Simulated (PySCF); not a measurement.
**Removal energies of Fr⁺ from EOM-IP-GCCSD**

Reference: closed-shell Fr⁺, [Rn]; one electron is removed. Calculated with PySCF 2.14, two-component X2C-1e with screened spin-orbit coupling, dyall-v3z with one added diffuse shell each of s, p, d, f type (35s31p20d13f, 319 functions); frozen [Kr] 4d10 4f14; the 248 highest virtual spinors dropped; of the others 106 kept and the rest restored at second order. No Breit or QED terms. Binding energies in eV.

```tsv
level	Koopmans	second order	EOM-CCSD
6p1/2	25.680	25.337	25.399
6p3/2	20.372	20.557	20.547
```

For comparison, the ionisation energy of Fr⁺ is 22.4 ± 1.9 eV (semi-empirical (NIST evaluation); NIST Atomic Spectra Database, ionization energies).

Only part of the computed levels is shown.

The PySCF run behind this lasted 58 s of wall time on 8 threads of Intel Xeon Platinum 8175M. The host was shared with other jobs. Work shared with other runs, such as the integrals, isn't counted.
